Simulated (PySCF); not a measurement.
BrCl2H2NSi, SMILES N[Si](Cl)(Cl)Br. Heavy atoms are numbered as in [NH2:1][Si:2]([Cl:3])([Cl:4])[Br:5]. Hydrogens are named by the atom that carries them.

Geometry optimised at B3LYP-D3(BJ)/def2-SVP. This is a generated structure with no PubChem entry under its InChIKey; it may be hypothetical. The values are those of a single conformer.

Level of theory: PBE/def2-TZVP in PySCF.

ESP charges are fitted to the potential on shells at 1.4 to 2.0 van der Waals radii. Atomic charges (e), one atom of each kind:

| atom | Mulliken | ESP fit | IAO | Löwdin | meta-Löwdin |
|---|---|---|---|---|---|
| N1 (NH2) | -0.53 | -0.74 | -0.84 | -0.23 | -0.71 |
| Si2 | 0.59 | 0.10 | 1.06 | -0.84 | 0.95 |
| Cl3 | -0.18 | -0.02 | -0.28 | 0.27 | -0.26 |
| Br5 | -0.18 | -0.07 | -0.24 | 0.19 | -0.24 |
| H on N1 | 0.24 | 0.38 | 0.29 | 0.17 | 0.26 |

Q: Give the Mayer and Wiberg (Löwdin basis) orders of the bonds. (The exact figures need the calculation; the answer reports its results.)

A: 
```
bond     Mayer  Wiberg
-------  -----  ------
N1–Si2    1.25    1.60
Si2–Cl3   1.21    1.84
Si2–Cl4   1.21    1.84
Si2–Br5   1.16    1.75
```
